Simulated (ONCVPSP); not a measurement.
Cutoff test, Er, ONCV

- Element: erbium
- Generator: ONCVPSP 4.0.1
- Type: optimised norm-conserving Vanderbilt (ONCV)
- Functional: LDA (Perdew-Zunger)
- Relativity: scalar-relativistic
- Frozen core: [Kr] 4d10
- Valence charge: 22
- Reference configuration: 4f12 5s2 5p6 6s2
- Partial waves: 5s+6s: rc 1.95 bohr, ncon 4, nbas 9, qcut 6 1/bohr, 2 projectors; 5p: rc 2.45 bohr, ncon 4, nbas 7, qcut 5.4 1/bohr, 2 projectors, debl 3 Ha; d scattering state at 0.05 Ha: rc 2.10 bohr, ncon 4, nbas 7, qcut 3.8 1/bohr, 1 projector; 4f: rc 0.70 bohr, ncon 4, nbas 9, qcut 22.9 1/bohr, local
- Local potential: the f channel
- Core correction: none

Problem. For each optimised wave give the share of its norm inside rc, the residual kinetic energy above qcut (Ha) and the cutoffs (Ha) for errors of 10, 1, 0.1 and 0.01 mHa per electron.

Solution.

```
         wave  norm inside rc  residual KE  10 mHa  1 mHa  0.1 mHa     0.01 mHa
           5s           0.936      8.0e-06     9.6   13.0     15.5         17.8
           6s           0.046      4.7e-06     5.0   11.3     14.7         17.2
           5p           0.942      1.1e-07     6.5    8.7     10.5         12.1
p projector 2           0.156      1.3e-05     6.2    8.2      9.8         15.3
d projector 1           0.485      7.1e-03     6.9   15.6     34.8         40.9
           4f           0.507      1.8e-04   200.3  230.1    737.8  not reached
```

The occupied waves need 230 Ha and 738 Ha for 1 and 0.1 mHa. Note: ghosts flagged at negative energy: s at -1332.0 eV, s at -103.1 eV, p at -725.7 eV, d at -402.0 eV; no localised positive-energy state flagged. A true bound ghost makes a file unfit for plane-wave use. Tests left out (the all-electron energies of this program are off by 10 to 40 meV for near-neutral 4f atoms).

Run time: the ONCVPSP run behind this took 5.1 s on one thread (processor not recorded).
